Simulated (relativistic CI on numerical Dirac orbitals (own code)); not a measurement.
# Slater and spin-orbit integrals, Bk45+

Calculated at this level of theory: Dirac-Coulomb-Breit CI, KLI orbitals optimised for each configuration, QED by a radiative potential, unscaled Slater integrals (own radial code, finite nucleus).

Slater integrals F^k, G^k are unscaled and averaged over j, outside the closed core [Ar] 3d10 4p6 4d10; ζ comes from projecting the Hamiltonian with its Breit term on Σ l·s of the shell.

- 4s2 4f6: F^2(4f,4f) = 371620, F^4(4f,4f) = 243390, F^6(4f,4f) = 178380, ζ(4f) = 43119 cm⁻¹; <r>(4f) = 0.2853, <r^2>(4f) = 0.09266 (bohr units).
- 4s2 4f5 5s: F^2(4f,4f) = 374060, F^4(4f,4f) = 245090, F^6(4f,4f) = 179650, ζ(4f) = 43772, G^3(4f,5s) = 49228 cm⁻¹; <r>(4f) = 0.2838, <r^2>(4f) = 0.0916, <r>(5s) = 0.5083, <r^2>(5s) = 0.2887 (bohr units).
- 4s2 4f5 5p: F^2(4f,4f) = 374250, F^4(4f,4f) = 245220, F^6(4f,4f) = 179760, ζ(4f) = 43840, F^2(4f,5p) = 151250, G^2(4f,5p) = 42860, G^4(4f,5p) = 41669, ζ(5p) = 711030 cm⁻¹; <r>(4f) = 0.2837, <r^2>(4f) = 0.09152, <r>(5p) = 0.5405, <r^2>(5p) = 0.3279 (bohr units).

Averages of the first 5 configurations, taken without configuration mixing, which lowers the lowest level and can move excited configurations by several eV; other configurations of the list can lie among them:

| Configuration | Parity | States | Average energy above the lowest level (eV) |
| --- | --- | --- | --- |
| 4s2 4f6 | even | 3003 | 78.9 |
| 4s2 4f5 5s | odd | 4004 | 482.9 |
| 4s2 4f5 5p | even | 12012 | 654.0 |
| 4s 4f7 | odd | 6864 | 1330.9 |
| 4s2 4f5 6s | odd | 4004 | 1170.3 |

The calculation behind this took 3.3 s on one thread (processor not recorded).
